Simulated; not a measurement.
A set of 12 reactions (group exchange), with CCSD(T)/CBS values in kJ/mol:

```tsv
reaction	ΔE
`CNN` + `C/N=C/S` → `C/N=C(\C)S` + `NN`	-38.9
`BC(B)[SiH3]` + `CC(C)=CF` → `BC/C(C)=C\F` + `BC[SiH3]`	32.7
`[CH3][Al]([CH3])[SeH]` + `O[SiH](O)F` → `O[Si](O)(F)[SeH]` + `[CH3][AlH][CH3]`	80.8
`CCC(C)(C)CC` + `CCC` → `CCC(C)(C)C(C)C` + `CC`	2.6
`BO[SiH](S)Cl` + `C=C=C[SiH3]` → `BO[SiH]([SiH3])Cl` + `C=C=CS`	127.9
`[SiH3][SiH2][SeH]` + `Cl[SiH](Cl)Cl` → `Cl[Si](Cl)(Cl)[SeH]` + `[SiH3][SiH3]`	3.7
`C[SiH2]B(F)Cl` + `C=NC(=C)C` → `C=N[SiH2]C` + `C=C(C)B(F)Cl`	-108.4
`CC(C)(C)[O][Zn][F]` + `CCC` → `C[CH](C)[Zn][F]` + `CC(C)(C)O`	57.2
`BB(F)BF` + `COC` → `CBF` + `BB(F)OC`	-283.9
`FB(F)[CH2][SbH2]` + `BCl` → `Cl[BH][SbH2]` + `CB(F)F`	-18.7
`OB(O)OB(O)O` + `BS` → `OB(O)BS` + `OB(O)O`	128.3
`[OH][Mo]([F])([F])(=[S])[Cl]` + `COc1ccccc1` → `C[O][Mo]([OH])([F])(=[S])[Cl]` + `Fc1ccccc1`	3.6
```

Calculated with an electronic-structure code (gas phase, PBE0-D4/def2-TZVP geometries, no zero-point term in ΔE). CBS: MP2 limit from def2 TZ/QZ plus the TZ coupled-cluster correction, frozen cores. This one scheme is used for every species. Double bonds are as drawn, so ΔE can hold a change between cis and trans. Functionals use def2-TZVPP. B3LYP here is the variant with VWN-RPA as its local correlation; programs differ in this. Elements past krypton have def2 core potentials. For Mo, Sb, Se outer-core shells are correlated without core-valence functions, which leaves a few kJ/mol of doubt a bond. Scalar relativity is left out up to krypton. One conformer a species, not always the lowest.

Q: Give the mean, mean absolute and largest difference (level minus CCSD(T)/CBS, kJ/mol) for: PBE0-D4, B3LYP-D4, ωB97M-V, B2PLYP, PBE, r2SCAN, PBE0, HF/def2-TZVPP, MP2/def2-TZVPP, SCS-MP2/def2-TZVPP, CCSD(T)/def2-TZVPP, HF/def2-QZVPP, SCS-MP2/def2-QZVPP, CCSD/CBS(def2). (Estimate.)

A: the program gave:
```csv
level,mean,mean absolute,largest
PBE0-D4,-1.0,5.9,12.1
B3LYP-D4,0.5,3.7,6.8
ωB97M-V,-0.3,3.2,9.1
B2PLYP,0.9,2.1,5.8
PBE,-0.7,10.5,21.1
r2SCAN,-0.1,3.4,6.7
PBE0,-0.1,6.9,12.4
HF/def2-TZVPP,7.8,10.4,24.4
MP2/def2-TZVPP,-1.8,4.5,-10.0
SCS-MP2/def2-TZVPP,0.6,2.6,-5.9
CCSD(T)/def2-TZVPP,0.0,1.2,-2.3
HF/def2-QZVPP,8.5,11.2,25.3
SCS-MP2/def2-QZVPP,0.8,2.7,-6.8
CCSD/CBS(def2),1.3,1.8,3.1
```

The largest T1 diagnostic in the set is 0.025, for `C[O][Mo]([OH])([F])(=[S])[Cl]` (customary mark 0.02).

CCSD(T)/CBS is a level of theory with its own doubt, and the functionals carry their triple-zeta basis error, so these figures describe this set and don't rank the functionals.

Wall times of runs on species here (4 to 26 atoms): PBE0-D4/def2-TZVPP single point (47 runs), 0.55 to 12 s each on 2 to 8 threads, plus one NVIDIA H100 GPU for 5 of the runs; wB97M-V/def2-TZVPP single point (47 runs), 1.9 to 19 s each on 2 to 8 threads, plus one NVIDIA H100 GPU for 5 of the runs; MP2/def2-QZVPP single point (37 runs), 5.5 to 50 s each on 2 to 6 threads, plus one NVIDIA H100 GPU for 4 of the runs; PBE0-D4/def2-TZVP vibrational analysis (36 runs), 3.1 s to 4.9 min each on 2 to 8 threads, plus one NVIDIA H100 GPU for 3 of the runs. They ran on various AMD EPYC, Arm Neoverse and Intel Xeon processors (where recorded). Some hosts and some GPUs were shared, and the program was a development build.
